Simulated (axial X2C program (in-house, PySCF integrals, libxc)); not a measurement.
## A run on GaAt⁻ that gave no curve

A calculation with an in-house all-electron X2C program for linear molecules (integrals from PySCF) was to scan the bond of GaAt⁻, spin-free and two-component.

The run was started with this input:
```json
{
 "zs": [
  85,
  31
 ],
 "q": -1,
 "bas": [
  "dyall-acv3z",
  "dyall-acv3z"
 ],
 "levels": [
  "PBE0",
  "HF",
  "BHandHLYP"
 ],
 "cc": true,
 "r0": 2.71,
 "thr": -1.0,
 "nmax": 90,
 "npts": 10,
 "nst": 2,
 "ntry": 6
}
```
```bash
python so2c.py task.json out
```

Keys: zs atomic numbers; q charge; bas basis sets; levels methods; cc coupled cluster on or off; r0 starting distance in Å; thr threshold in hartree for freezing inner shells (an s shell follows its p shell); nmax most natural virtual spinors; npts points on the curve; nst determinants followed; ntry starts of the search. HF also brings MP2.

Outcome:

No determinant converged under both Hamiltonians within the starts and the time share of the PBE0 search, so no state could be followed. This does not show that the molecule is unbound.
